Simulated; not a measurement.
Results of a calculation; reference values are marked as such.
The einsteinium ion Es68+, 31 electrons, occupied as [Ar] 3d10 4s2 4p1 (the NIST ground configuration).

Code: a radial shooting solver on a logarithmic mesh with Libxc functionals. Model: scalar-relativistic Kohn-Sham, LB94 model potential, spin-polarised, spherical densities, finite nucleus; open shells are filled with parallel spins first (spin-orbit coupling, left out, can overturn this in heavy ions); Fermi nuclear charge, rms radius 5.85 fm (estimated from 0.836 A^(1/3) + 0.57 fm).

Energy parts (hartree):
kinetic: 36827.8858
electron-nucleus: -70425.1560
Hartree: 4384.2319
(The LB94 potential has no energy functional, so no total or exchange-correlation energy is given.)

Orbitals (lengths in bohr, moments of r in powers of bohr; <r^-3> diverges for s and p1/2; r(90%) holds 90 % of the orbital's charge):
orbital,occ.,eigenvalue (hartree),<r^-3>,<r^2>,r(90%)
1s up,1,-5289.556,-,0.0002107,0.0227
1s down,1,-5289.550,-,0.0002107,0.0227
2s up,1,-1150.631,-,0.003102,0.0799
2s down,1,-1150.589,-,0.003102,0.0799
2p up,3,-961.0711,66040,0.002889,0.0795
2p down,3,-961.0160,66030,0.002889,0.0795
3s up,1,-410.9835,-,0.01935,0.191
3s down,1,-410.9622,-,0.01936,0.191
3p up,3,-358.5650,17200,0.02109,0.201
3p down,3,-358.5562,17190,0.02111,0.201
3d up,5,-319.8641,1793,0.01741,0.188
3d down,5,-319.8535,1792,0.01742,0.188
4s up,1,-204.1458,-,0.07379,0.362
4s down,1,-204.1384,-,0.07365,0.362
4p up,1,-184.3938,6308,0.08231,0.384
4p down,0,-184.3466,6336,0.08213,0.384
4d up,0,-169.0860,660.7,0.08048,0.385
4d down,0,-169.0602,663.6,0.08026,0.385
5s up,0,-122.2448,-,0.2027,0.590
5s down,0,-122.1247,-,0.2029,0.590

The highest occupied level is 4p up at -5017.6 eV. Summed over all electrons, <r^2> = 0.5931 bohr^2, which gives a Langevin (diamagnetic) susceptibility term of -0.47 x 10^-6 cm^3/mol. The electron density at the nucleus is 1.26e+07 e/bohr^3 (large components only). The spin density at the nucleus is -146.5 e/bohr^3 (1s -77.1, 2s 86.0, 3s 114.8, 4s -270.1). For comparison, the ionisation energy in NIST's Atomic Spectra Database is 5350 eV (theoretical). In exact Kohn-Sham theory the highest level is minus the ionisation energy, but local and semilocal functionals leave it too shallow, through self-interaction and a potential that decays too fast; potentials with the right tail come closer.

Timing: the run behind this needed 0.25 s on one thread (processor not recorded).
